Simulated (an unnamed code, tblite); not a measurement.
Two members of one family (Same ligands, another metal), computed with the unnamed code in the gas phase; def2 core potentials for La, no spin–orbit coupling. HOMO and LUMO are taken over both spins. Names give formal oxidation states. The structures are stationary points that may keep the symmetry of their start.

First: La(3-CNacac)3 (singlet, charge 0, PBE-D4/def2-SVP geometry).

Cartesian coordinates in Å:
```
La 0.0017 -0.0020 0.0043
O -0.4444 0.5143 2.3324
C -1.2979 1.1205 3.0552
C -1.0784 1.1334 4.5473
C -2.4536 1.7858 2.5166
C -3.3420 2.4330 3.4266
N -4.0780 2.9665 4.1744
C -2.7637 1.8365 1.1130
C -4.0045 2.5675 0.6655
O -2.0375 1.2928 0.2204
H -1.0064 2.1749 4.9230
H -1.9419 0.6769 5.0739
H -0.1534 0.5817 4.7930
H -3.9739 3.6280 0.9908
H -4.0936 2.5136 -0.4335
H -4.9081 2.1294 1.1388
O 0.9953 -2.1364 0.5844
C 0.8514 -3.3800 0.3539
C 1.8138 -4.3375 1.0116
C -0.1807 -3.9063 -0.4981
C -0.2452 -5.3202 -0.6822
N -0.2999 -6.4860 -0.8363
C -1.1514 -3.0889 -1.1747
C -2.1899 -3.7572 -2.0423
O -1.1810 -1.8211 -1.0791
H 1.2669 -5.0641 1.6484
H 2.3486 -4.9400 0.2498
H 2.5397 -3.7740 1.6242
H -2.7895 -4.4772 -1.4501
H -2.8516 -2.9923 -2.4861
H -1.7052 -4.3493 -2.8458
O 2.1543 1.1116 0.0875
C 2.9350 1.7915 -0.6511
C 4.2343 2.2727 -0.0535
C 2.6351 2.1210 -2.0184
C 3.5876 2.8905 -2.7514
N 4.3718 3.5266 -3.3565
C 1.4286 1.7187 -2.6899
C 1.2256 2.1202 -4.1296
O 0.5166 1.0317 -2.1280
H 5.0984 1.8857 -0.6330
H 4.3031 3.3789 -0.1040
H 4.3075 1.9390 0.9971
H 2.0478 1.7319 -4.7641
H 0.2557 1.7333 -4.4907
H 1.2529 3.2243 -4.2340
```

```csv
level,HOMO (eV),LUMO (eV),gap (eV)
PBE-D4/def2-TZVP,-6.21,-3.10,3.11
r2SCAN-D4/def2-TZVP,-6.41,-2.96,3.46
B3LYP-D4/def2-TZVP,-7.04,-2.40,4.64
PBE0-D4/def2-SVP,-7.15,-2.09,5.07
PBE0-D4/def2-TZVP,-7.24,-2.19,5.05
```

Metal–donor distances: 6 × O 2.43 Å.

Second: Fe(3-CNacac)3 (doublet, charge 0, PBE-D4/def2-SVP geometry).

```xyz
46

Fe    0.0507    0.1076   -0.1355
O    -1.1142   -0.6486   -1.4224
C    -2.2419   -1.1776   -1.1659
C    -2.9312   -1.8693   -2.3129
C    -2.8839   -1.1221    0.1175
C    -4.1498   -1.7634    0.2633
N    -5.1910   -2.2981    0.3846
C    -2.3764   -0.3745    1.2253
C    -3.1947   -0.2531    2.4836
O    -1.2545    0.2361    1.2271
H    -3.1335   -2.9294   -2.0555
H    -3.9158   -1.4028   -2.5192
H    -2.2943   -1.8181   -3.2126
H    -3.4529   -1.2573    2.8785
H    -2.6268    0.3149    3.2411
H    -4.1568    0.2580    2.2758
O     1.4601   -0.0741   -1.4113
C     1.8278    0.7866   -2.2717
C     2.9831    0.3888   -3.1538
C     1.2204    2.0714   -2.4448
C     1.7378    2.9359   -3.4543
N     2.1654    3.6498   -4.2862
C     0.1114    2.5273   -1.6601
C    -0.4705    3.8922   -1.9231
O    -0.4395    1.8530   -0.7346
H     2.6678    0.3716   -4.2170
H     3.8024    1.1326   -3.0821
H     3.3495   -0.6097   -2.8573
H    -0.7855    3.9857   -2.9821
H    -1.3314    4.0638   -1.2545
H     0.2964    4.6754   -1.7544
O     0.3993   -1.6545    0.4567
C     1.0025   -1.9551    1.5410
C     1.0419   -3.4205    1.8893
C     1.6384   -1.0037    2.3993
C     2.2642   -1.4849    3.5889
N     2.7760   -1.8802    4.5715
C     1.7700    0.3909    2.0851
C     2.5796    1.2828    2.9886
O     1.2575    0.9428    1.0587
H     2.0881   -3.7907    1.8924
H     0.6450   -3.5906    2.9106
H     0.4496   -3.9908    1.1528
H     3.6260    0.9221    3.0624
H     2.5655    2.3158    2.5987
H     2.1683    1.2643    4.0186
```

Task: Estimate the same table for the second.

Result: 
```csv
level,HOMO (eV),LUMO (eV),gap (eV)
PBE-D4/def2-TZVP,-5.22,-4.80,0.41
r2SCAN-D4/def2-TZVP,-5.69,-4.40,1.29
B3LYP-D4/def2-TZVP,-6.94,-3.56,3.38
PBE0-D4/def2-SVP,-7.10,-3.07,4.04
PBE0-D4/def2-TZVP,-7.18,-3.08,4.11
```

Metal–donor distances: 6 × O 1.89 to 1.91 Å. The relaxed quartet lies at 0.17 eV (PBE0-D4/def2-TZVP) to 0.60 eV (PBE-D4/def2-TZVP) from the doublet.

Run times on AMD EPYC 7R13, for example: PBE0-D4/def2-SVP single point in the unnamed code (2 runs), 6 to 18 s each on one NVIDIA H100 GPU, with 2 threads; PBE-D4/def2-TZVP single point in the unnamed code (5 runs), 9.5 to 16 s each on one NVIDIA H100 GPU, with 2 threads; PBE0-D4/def2-TZVP single point in the unnamed code (6 runs), 8.5 to 58 s each on one NVIDIA H100 GPU, with 2 threads; B3LYP-D4/def2-TZVP single point in the unnamed code (3 runs), 7.5 to 25 s each on one NVIDIA H100 GPU, with 2 threads; r2SCAN-D4/def2-TZVP single point in the unnamed code (4 runs), 18 to 51 s each on one NVIDIA H100 GPU, with 2 threads; PBE-D4/def2-SVP relaxation in the unnamed code (2 runs), 86 to 95 s each on one NVIDIA H100 GPU, with 2 threads. The times give a sense of scale, and aren't a controlled comparison. The hosts and some GPUs were shared, and the unnamed code was a development build.
